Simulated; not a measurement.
Relaxation of the cluster C22⁻ with UKS PBE-D4/def2-SVP.

```sh
$ dft run in.yaml --threads 2 --pin off --events-out ev --progress --plain --max-ram 32768MiB --backend cuda --devices 0, --max-vram 18GiB
```

```yaml
crystal:
  periodic: [false, false, false]
  atoms:
    - {symbol: C, position_ang: [-2.843990, 1.495000, 0.250190]}
    - {symbol: C, position_ang: [1.414770, 2.488270, 0.068590]}
    - {symbol: C, position_ang: [2.773610, 2.206750, 0.294090]}
    - {symbol: C, position_ang: [-0.833100, 3.235600, 0.279030]}
    - {symbol: C, position_ang: [0.771140, 1.277350, -0.435930]}
    - {symbol: C, position_ang: [0.847230, -1.120010, -0.680950]}
    - {symbol: C, position_ang: [-3.338620, -1.044030, 0.324180]}
    - {symbol: C, position_ang: [-0.617940, -2.699300, 0.039770]}
    - {symbol: C, position_ang: [3.320340, 1.069700, 0.277750]}
    - {symbol: C, position_ang: [-2.700440, 0.141910, 0.035960]}
    - {symbol: C, position_ang: [-1.584760, 2.116010, 0.024940]}
    - {symbol: C, position_ang: [-1.880450, -3.049020, 0.403050]}
    - {symbol: C, position_ang: [-0.632820, 1.112730, -0.432500]}
    - {symbol: C, position_ang: [-2.905370, -2.241580, 0.261620]}
    - {symbol: C, position_ang: [0.426610, 3.419680, 0.289870]}
    - {symbol: C, position_ang: [2.881410, -1.567980, 0.236060]}
    - {symbol: C, position_ang: [1.651190, -2.189710, -0.095270]}
    - {symbol: C, position_ang: [1.502440, 0.098000, -0.559010]}
    - {symbol: C, position_ang: [2.839360, -0.203620, -0.044790]}
    - {symbol: C, position_ang: [0.719920, -3.107500, 0.342120]}
    - {symbol: C, position_ang: [-0.525800, -1.295260, -0.469610]}
    - {symbol: C, position_ang: [-1.284720, -0.143010, -0.409180]}
basis:
  gaussian: {orbitals: def2-SVP}
total_charge: -1
magnetization: {spin_polarized: true, initial_magnetization: 1}
hamiltonian: {xc: pbe, dispersion: d4}
scf: {lower_state_search: "off"}
output: {orbitals: {seedname: orbitals}}
relax: {f_tol: 0.03, max_steps: 70}
```

Hardware: 2 threads of AMD EPYC 7R13 on a shared host and a share (18 GiB) of an NVIDIA H100 80GB HBM3. Wall time 67 s, peak host memory 0.98 GiB.

Positions (Å) and forces (eV/Å) at steps 1, 2, 3, 4, 5, 6, 7, 8, 9, 10, 11 of 11:

```xyz
22
step=1 energy=-22752.8699 eV
C    -2.844    1.495    0.250   -0.663    0.871    0.169
C     1.415    2.488    0.069   -0.217   -0.177   -0.156
C     2.774    2.207    0.294    1.223    0.412    0.196
C    -0.833    3.236    0.279    0.162    0.880    0.237
C     0.771    1.277   -0.436   -0.013   -0.130   -0.148
C     0.847   -1.120   -0.681    0.131    0.398   -0.495
C    -3.339   -1.044    0.324   -1.478   -0.315    0.346
C    -0.618   -2.699    0.040    0.407    0.429    0.155
C     3.320    1.070    0.278    0.834    0.614    0.318
C    -2.700    0.142    0.036    0.321    0.058   -0.194
C    -1.585    2.116    0.025   -0.385   -0.211   -0.229
C    -1.880   -3.049    0.403   -1.233   -1.411    0.493
C    -0.633    1.113   -0.432    0.140   -0.033   -0.269
C    -2.905   -2.242    0.262   -0.072   -0.647   -0.033
C     0.427    3.420    0.290   -0.159    1.291    0.332
C     2.881   -1.568    0.236    0.252   -0.308    0.184
C     1.651   -2.190   -0.095    0.959   -0.580   -0.208
C     1.502    0.098   -0.559   -0.126   -0.524   -0.498
C     2.839   -0.204   -0.045    0.219    0.216    0.091
C     0.720   -3.107    0.342   -0.249   -0.662   -0.004
C    -0.526   -1.295   -0.470    0.467   -0.561   -0.168
C    -1.285   -0.143   -0.409   -0.519    0.389   -0.122
22
step=2 energy=-22753.2066 eV
C    -2.864    1.510    0.221   -0.240    0.287    0.171
C     1.430    2.509    0.076   -0.268   -0.265   -0.148
C     2.815    2.241    0.295    0.457    0.144    0.055
C    -0.831    3.268    0.275    0.145    0.177    0.048
C     0.782    1.283   -0.434    0.044    0.007   -0.017
C     0.860   -1.126   -0.692    0.058    0.067   -0.233
C    -3.385   -1.067    0.341   -0.747   -0.109    0.112
C    -0.637   -2.706    0.073    0.285    0.296   -0.236
C     3.360    1.098    0.295    0.258    0.152    0.171
C    -2.720    0.133    0.044    0.343   -0.157   -0.212
C    -1.590    2.133    0.008   -0.094   -0.111   -0.142
C    -1.920   -3.095    0.424   -0.509   -0.809    0.227
C    -0.632    1.118   -0.441    0.027    0.029   -0.089
C    -2.951   -2.279    0.289    0.450    0.174   -0.030
C     0.434    3.458    0.298   -0.103    0.533    0.160
C     2.891   -1.568    0.249   -0.036   -0.128   -0.066
C     1.675   -2.217   -0.130    0.418   -0.205   -0.030
C     1.519    0.097   -0.568   -0.024   -0.211   -0.101
C     2.858   -0.188   -0.021   -0.031    0.157   -0.015
C     0.723   -3.154    0.276   -0.420    0.044    0.137
C    -0.522   -1.305   -0.466    0.260   -0.284    0.148
C    -1.295   -0.144   -0.413   -0.273    0.211    0.090
22
step=3 energy=-22753.2641 eV
C    -2.867    1.512    0.243    0.066    0.016   -0.070
C     1.435    2.516    0.071   -0.137   -0.237   -0.068
C     2.836    2.258    0.289   -0.012    0.042   -0.017
C    -0.826    3.282    0.274    0.130   -0.132   -0.009
C     0.787    1.284   -0.437    0.055    0.080    0.033
C     0.867   -1.133   -0.698   -0.005   -0.057   -0.028
C    -3.413   -1.081    0.327   -0.399   -0.074    0.049
C    -0.650   -2.714    0.076    0.166    0.384    0.010
C     3.379    1.111    0.303    0.001   -0.079    0.020
C    -2.728    0.126    0.047    0.317   -0.219   -0.016
C    -1.592    2.141    0.005   -0.031   -0.019    0.025
C    -1.946   -3.132    0.408   -0.279   -0.443    0.142
C    -0.632    1.121   -0.442   -0.027    0.041    0.038
C    -2.966   -2.296    0.269    0.602    0.446   -0.067
C     0.439    3.480    0.296   -0.062    0.149    0.037
C     2.902   -1.569    0.229   -0.145   -0.004    0.067
C     1.684   -2.230   -0.133    0.167    0.010    0.070
C     1.526    0.094   -0.578    0.034   -0.023    0.076
C     2.867   -0.179   -0.022   -0.092    0.062   -0.102
C     0.711   -3.142    0.310   -0.197    0.080   -0.175
C    -0.516   -1.308   -0.444   -0.002   -0.113   -0.031
C    -1.296   -0.143   -0.394   -0.151    0.090    0.015
22
step=4 energy=-22753.0432 eV rejected
C    -2.855    1.499    0.204    0.582   -0.826    0.018
C     1.409    2.491    0.065    0.693    0.465    0.248
C     2.830    2.271    0.276   -0.314   -0.273   -0.004
C    -0.791    3.260    0.308   -1.004   -0.361   -0.167
C     0.783    1.278   -0.460   -0.202   -0.121   -0.151
C     0.881   -1.161   -0.776   -0.375   -0.077    0.110
C    -3.437   -1.103    0.352   -0.613    1.745   -0.087
C    -0.673   -2.645    0.110    0.098   -1.062   -0.507
C     3.361    1.116    0.358   -0.445   -0.145   -0.198
C    -2.685    0.086    0.071   -0.737    0.392   -0.204
C    -1.587    2.140   -0.010    0.181    0.636    0.193
C    -1.957   -3.177    0.487    1.873   -1.270   -0.215
C    -0.638    1.128   -0.475   -0.091   -0.221   -0.031
C    -2.790   -2.209    0.307   -1.818   -0.156    0.429
C     0.452    3.515    0.329    0.553   -0.524   -0.159
C     2.819   -1.546    0.346    0.140   -0.350   -0.529
C     1.697   -2.254   -0.176   -0.361    0.334    0.030
C     1.516    0.073   -0.603    0.328    0.688   -0.016
C     2.833   -0.165   -0.004   -0.027    0.066    0.373
C     0.655   -3.142    0.194    0.611    0.049    0.874
C    -0.513   -1.314   -0.483    0.024    0.764   -0.001
C    -1.309   -0.141   -0.420    0.903    0.246   -0.003
22
step=5 energy=-22753.3493 eV
C    -2.855    1.501    0.220    0.200   -0.241   -0.023
C     1.426    2.505    0.073    0.170    0.071    0.059
C     2.832    2.259    0.290   -0.120    0.009   -0.004
C    -0.813    3.271    0.288   -0.129   -0.093   -0.028
C     0.786    1.285   -0.448   -0.044   -0.041   -0.027
C     0.870   -1.140   -0.731   -0.107   -0.052    0.020
C    -3.438   -1.081    0.343   -0.334    0.068   -0.020
C    -0.658   -2.691    0.081   -0.019    0.019   -0.057
C     3.368    1.109    0.328   -0.089   -0.094   -0.054
C    -2.713    0.107    0.047    0.022    0.035   -0.037
C    -1.588    2.141   -0.002    0.003    0.211    0.054
C    -1.947   -3.166    0.437    0.073   -0.285   -0.045
C    -0.633    1.126   -0.457   -0.017   -0.085   -0.004
C    -2.898   -2.259    0.298    0.098    0.202    0.131
C     0.445    3.492    0.313    0.035   -0.113   -0.039
C     2.876   -1.563    0.262   -0.041   -0.088   -0.044
C     1.688   -2.234   -0.149    0.028    0.089    0.048
C     1.523    0.091   -0.591    0.082    0.118    0.019
C     2.851   -0.174   -0.017   -0.001    0.056    0.034
C     0.691   -3.132    0.282    0.047    0.042    0.033
C    -0.515   -1.308   -0.460    0.008    0.076   -0.007
C    -1.299   -0.139   -0.406    0.135    0.096   -0.008
22
step=6 energy=-22753.2356 eV rejected
C    -2.838    1.441    0.239    0.440    0.847   -0.175
C     1.436    2.516    0.085   -0.026    0.238    0.013
C     2.833    2.262    0.309    0.092   -0.089   -0.063
C    -0.825    3.267    0.288    0.101    0.230    0.192
C     0.795    1.310   -0.459    0.019   -0.438   -0.119
C     0.891   -1.116   -0.698   -0.172   -0.408   -0.201
C    -3.495   -1.092    0.325   -0.175    0.715    0.048
C    -0.674   -2.686    0.057    0.012    0.162   -0.039
C     3.349    1.099    0.284    0.223    0.399    0.302
C    -2.698    0.076    0.044    0.092   -0.432   -0.098
C    -1.590    2.145    0.003   -0.177   -0.292    0.047
C    -1.961   -3.203    0.361   -0.678    0.684    0.319
C    -0.625    1.139   -0.463   -0.102    0.027    0.038
C    -2.878   -2.217    0.374    0.945   -1.420   -0.320
C     0.435    3.487    0.307    0.093    0.014    0.017
C     2.872   -1.592    0.245    0.399    0.767    0.320
C     1.668   -2.225   -0.082   -0.165    0.003   -0.262
C     1.551    0.120   -0.608   -0.568   -0.437   -0.050
C     2.865   -0.182   -0.046    0.198   -0.323    0.085
C     0.650   -3.125    0.329    0.403    0.083   -0.410
C    -0.486   -1.294   -0.484   -0.771    0.085    0.409
C    -1.277   -0.128   -0.411   -0.184   -0.415   -0.053
22
step=7 energy=-22753.3734 eV
C    -2.834    1.479    0.218    0.057   -0.044   -0.035
C     1.430    2.505    0.074    0.085    0.127    0.065
C     2.831    2.262    0.296   -0.048   -0.002   -0.014
C    -0.810    3.270    0.294   -0.066    0.051    0.026
C     0.787    1.289   -0.455   -0.045   -0.073   -0.040
C     0.869   -1.139   -0.734    0.052    0.009    0.012
C    -3.471   -1.083    0.341   -0.071   -0.024    0.003
C    -0.664   -2.687    0.075   -0.104   -0.025   -0.008
C     3.358    1.107    0.329   -0.014   -0.022   -0.009
C    -2.708    0.090    0.040    0.036    0.056    0.002
C    -1.582    2.147   -0.003   -0.034    0.007    0.036
C    -1.951   -3.187    0.434    0.004    0.069   -0.076
C    -0.631    1.129   -0.463    0.023   -0.030   -0.008
C    -2.872   -2.238    0.326    0.007   -0.003    0.090
C     0.447    3.492    0.314    0.027   -0.117   -0.047
C     2.870   -1.563    0.269    0.057    0.047   -0.010
C     1.687   -2.227   -0.142   -0.114   -0.029   -0.028
C     1.525    0.094   -0.598   -0.049    0.075   -0.002
C     2.848   -0.172   -0.019    0.025   -0.052    0.044
C     0.682   -3.125    0.277    0.128   -0.023    0.044
C    -0.514   -1.306   -0.464    0.008    0.025   -0.007
C    -1.296   -0.136   -0.408    0.036   -0.022   -0.036
22
step=8 energy=-22753.3487 eV rejected
C    -2.832    1.469    0.186    0.053    0.115    0.101
C     1.433    2.513    0.087   -0.084   -0.095   -0.087
C     2.831    2.260    0.299   -0.122    0.268    0.039
C    -0.824    3.276    0.312   -0.291   -0.104   -0.072
C     0.786    1.289   -0.449    0.207    0.215    0.039
C     0.876   -1.133   -0.724   -0.062   -0.059   -0.131
C    -3.487   -1.068    0.371    0.083   -0.132   -0.097
C    -0.662   -2.692    0.062    0.020    0.029    0.023
C     3.356    1.107    0.325    0.143   -0.217    0.040
C    -2.702    0.084    0.023   -0.107   -0.154   -0.043
C    -1.579    2.140    0.006    0.104   -0.006   -0.067
C    -1.956   -3.172    0.412    0.062    0.011    0.161
C    -0.622    1.124   -0.458   -0.480   -0.151   -0.112
C    -2.871   -2.219    0.373   -0.084    0.114   -0.100
C     0.433    3.481    0.314    0.380    0.001    0.074
C     2.881   -1.572    0.240   -0.030    0.091    0.212
C     1.680   -2.229   -0.133    0.240    0.214   -0.064
C     1.531    0.105   -0.598   -0.058   -0.470    0.072
C     2.850   -0.176   -0.012    0.081    0.068   -0.136
C     0.686   -3.125    0.301   -0.216   -0.028   -0.226
C    -0.510   -1.311   -0.488    0.119   -0.133    0.097
C    -1.297   -0.149   -0.449    0.043    0.423    0.278
22
step=9 energy=-22753.3775 eV
C    -2.831    1.473    0.209   -0.017    0.020    0.006
C     1.432    2.507    0.078   -0.026    0.004   -0.013
C     2.830    2.262    0.300    0.050   -0.056    0.002
C    -0.818    3.272    0.299    0.066    0.055    0.015
C     0.787    1.288   -0.456    0.023   -0.010    0.005
C     0.873   -1.137   -0.733    0.002   -0.015   -0.009
C    -3.485   -1.078    0.348   -0.024    0.039   -0.003
C    -0.664   -2.688    0.068   -0.014    0.015    0.006
C     3.357    1.106    0.329   -0.010    0.074    0.018
C    -2.707    0.086    0.035    0.002   -0.012    0.001
C    -1.582    2.144    0.000    0.022   -0.009   -0.021
C    -1.952   -3.177    0.431   -0.006    0.041   -0.022
C    -0.631    1.127   -0.465    0.007   -0.004   -0.004
C    -2.874   -2.227    0.348    0.068   -0.078    0.010
C     0.443    3.483    0.311   -0.070   -0.023    0.004
C     2.874   -1.564    0.266    0.011    0.012    0.006
C     1.687   -2.226   -0.141   -0.018   -0.028   -0.017
C     1.527    0.096   -0.597   -0.020    0.004   -0.007
C     2.851   -0.174   -0.016   -0.002    0.001    0.003
C     0.685   -3.128    0.274    0.008    0.011   -0.003
C    -0.510   -1.306   -0.471   -0.040   -0.026    0.027
C    -1.294   -0.139   -0.416   -0.012   -0.017   -0.004
22
step=10 energy=-22753.3778 eV
C    -2.830    1.474    0.208   -0.002    0.010    0.000
C     1.432    2.507    0.077   -0.005   -0.009   -0.005
C     2.829    2.261    0.303   -0.026    0.047   -0.001
C    -0.818    3.275    0.297   -0.056   -0.001   -0.001
C     0.787    1.288   -0.457   -0.003    0.023    0.007
C     0.873   -1.138   -0.735    0.002    0.007   -0.007
C    -3.485   -1.078    0.353    0.017   -0.019   -0.018
C    -0.664   -2.688    0.068    0.027    0.002    0.002
C     3.356    1.107    0.334    0.025   -0.055   -0.001
C    -2.707    0.086    0.036    0.003   -0.007    0.017
C    -1.581    2.146   -0.003    0.003   -0.026   -0.007
C    -1.951   -3.176    0.428   -0.024    0.003    0.015
C    -0.630    1.126   -0.466   -0.022    0.010    0.001
C    -2.871   -2.227    0.351   -0.022    0.021    0.003
C     0.442    3.482    0.311    0.058   -0.002    0.001
C     2.873   -1.564    0.265   -0.004    0.009    0.009
C     1.687   -2.228   -0.145    0.016    0.014    0.001
C     1.526    0.095   -0.598    0.013   -0.020    0.008
C     2.850   -0.173   -0.014   -0.004   -0.011   -0.007
C     0.686   -3.129    0.273   -0.005   -0.004   -0.016
C    -0.511   -1.307   -0.470    0.008    0.004   -0.003
C    -1.294   -0.139   -0.416    0.002    0.002    0.002
22
step=11 energy=-22753.3780 eV
C    -2.831    1.474    0.208    0.003    0.004    0.002
C     1.431    2.507    0.078    0.001   -0.001    0.001
C     2.829    2.261    0.303   -0.006    0.009    0.000
C    -0.819    3.275    0.297   -0.010    0.004    0.001
C     0.787    1.288   -0.456    0.001    0.007    0.000
C     0.873   -1.138   -0.735    0.001    0.001   -0.006
C    -3.485   -1.078    0.351    0.005   -0.004    0.001
C    -0.663   -2.688    0.069    0.005   -0.002   -0.002
C     3.356    1.106    0.334    0.005   -0.005    0.001
C    -2.707    0.086    0.037   -0.007   -0.003   -0.011
C    -1.581    2.145   -0.004    0.005   -0.011   -0.001
C    -1.951   -3.175    0.431   -0.006    0.000   -0.005
C    -0.631    1.126   -0.466   -0.013    0.003   -0.003
C    -2.872   -2.226    0.351   -0.002    0.002    0.006
C     0.442    3.482    0.311    0.013   -0.005   -0.001
C     2.873   -1.565    0.265    0.002    0.003    0.002
C     1.688   -2.228   -0.146    0.005    0.004   -0.003
C     1.527    0.095   -0.597    0.000   -0.013    0.003
C     2.850   -0.174   -0.015   -0.002   -0.001   -0.002
C     0.686   -3.129    0.271   -0.006    0.001    0.002
C    -0.510   -1.307   -0.470    0.003    0.001    0.005
C    -1.294   -0.139   -0.416    0.002    0.006    0.010
```

The charge -1 doublet is spin-contaminated (final ⟨S²⟩ up to 1.58, 0.75 for a pure state). The structure comes from a short search, and lower isomers may exist.
